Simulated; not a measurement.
`N=C(N)[SiH3]` + H–F → `N=C(F)[SiH3]` + NH₃  (substitution at a C–N bond)

Computed with an electronic-structure code on PBE0-D4/def2-TZVP structures; ΔE is electronic, products minus reactants. CBS: MP2 limit from def2 TZ/QZ plus the TZ coupled-cluster correction, frozen cores. This one scheme is used for every species. DFT in def2-TZVPP. B3LYP here is the variant with VWN-RPA as its local correlation; programs differ in this. HSE06 is defined as in plane-wave codes. One conformer a species, not always the lowest.

| level | ΔE (kJ/mol) | difference from CCSD(T)/CBS |
| --- | --- | --- |
| PBE-D4 | 21.2 | -2.4 |
| PBE0-D4 | 24.9 | 1.3 |
| B3LYP-D4 | 19.5 | -4.1 |
| ωB97X-V | 15.0 | -8.6 |
| ωB97M-V | 15.3 | -8.3 |
| PBE0 | 21.5 | -2.1 |
| HSE06 | 21.6 | -2.0 |
| CAM-B3LYP | 13.1 | -10.5 |
| CCSD/def2-SVP | 19.4 | -4.2 |
| SCS-MP2/def2-QZVPP | 24.5 | 0.9 |
| CCSD(T)/CBS | 23.6 | 0 |

Largest T1 diagnostic among the species: 0.014.

At CCSD(T), def2-SVP lies −4.0 kJ/mol from the extrapolated value and def2-TZVPP −3.4 kJ/mol. From r2SCAN to r2SCAN0 (25 % exact exchange), in def2-TZVPP and without D4, ΔE moves by +4.7 kJ/mol.

CCSD(T)/CBS has its own doubt, a few kJ/mol and more with outer-core shells, so smaller differences from it don't rank the levels.

Wall-clock times of runs on species here (2 to 10 atoms): CCSD(T)/def2-SVP single point (4 runs), 0.15 to 6 s each; PBE0-D4/def2-TZVP vibrational analysis (4 runs), 1.2 s to 4.4 min each. They ran on 2 threads of various AMD EPYC and Arm Neoverse processors (where recorded). Some hosts were shared, and the program was a development build.
